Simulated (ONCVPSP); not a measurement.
**Transferability test, ONCV potential for lawrencium (Lr)**

ONCVPSP 4.0.1 input, shortened (lines: element, Z, core and valence counts, functional; n l f; lmax; l rc ep ncon nbas qcut; lloc lpopt rc5 dvloc0; l nproj debl; icmod fcfact rcfact), Wu-Cohen, scalar-relativistic:

```
  Lr 103.00   13    5  -118130      upf
    1    0    2.00
    2    0    2.00
    2    1    6.00
    3    0    2.00
    3    1    6.00
    3    2   10.00
    4    0    2.00
    4    1    6.00
    4    2   10.00
    4    3   14.00
    5    0    2.00
    5    1    6.00
    5    2   10.00
    5    3   14.00
    6    0    2.00
    6    1    6.00
    7    0    1.00
    7    1    2.00
    3
    0    2.05    0.00    4    7    6.80
    1    2.85    0.00    3    7    5.60
    2    3.10    0.36    4    8    2.90
    3    0.90    0.00    3    7   12.40
    4    5    0.60    0.00
    0    2    1.60
    1    2    3.50
    2    3    1.90
    3    3    1.00
    3    3.50    1.50
```

In the d channel the program set the typed energies aside and used -0.158, 1.742, 3.642 Ha.

Energies are relative to the spin-unpolarised reference configuration 5f14 6s2 6p6 7s1 7p2; without spin polarisation the order of configurations can differ from experiment.

(1) Give the all-electron excitation energy and the error of the potential for: 5f14 6s2 6p6 7s2 7p1; 5f14 6s2 6p6 7s2 7p0; 5f14 6s2 6p6 7s1 7p0; 5f14 6s2 6p6 6d1 7s1 7p0.

Levels in the configuration 5f14 6s2 6p6 7s2 7p1:

| level | all-electron (eV) | pseudo (eV) |
| --- | --- | --- |
| 5f | -14.310 | -14.311 |
| 6s | -73.725 | -73.732 |
| 6p | -32.390 | -32.400 |
| 7s | -6.617 | -6.616 |
| 7p | -1.875 | -1.875 |

Note: ghosts flagged at negative energy: s at -1346.9 eV, s at -141.1 eV, p at -802.1 eV, d at -487.6 eV, f at -27.6 eV; GHOST(+) flagged for p at 50.6 eV, d at 128.4 eV. A true bound ghost makes a file unfit for plane-wave use.

Answers

(1)

| valence configuration | charge | ΔE all-electron (eV) | error AE − PS (meV) |
| --- | --- | --- | --- |
| 5f14 6s2 6p6 7s2 7p1 | 0 | -4.899 | +2.3 |
| 5f14 6s2 6p6 7s2 7p0 | +1 | -1.070 | -0.8 |
| 5f14 6s2 6p6 7s1 7p0 | +2 | 13.757 | -9.0 |
| 5f14 6s2 6p6 6d1 7s1 7p0 | +1 | 2.441 | +35 |

The ONCVPSP run behind this needed 9.4 s (wall time) on one thread (processor not recorded).
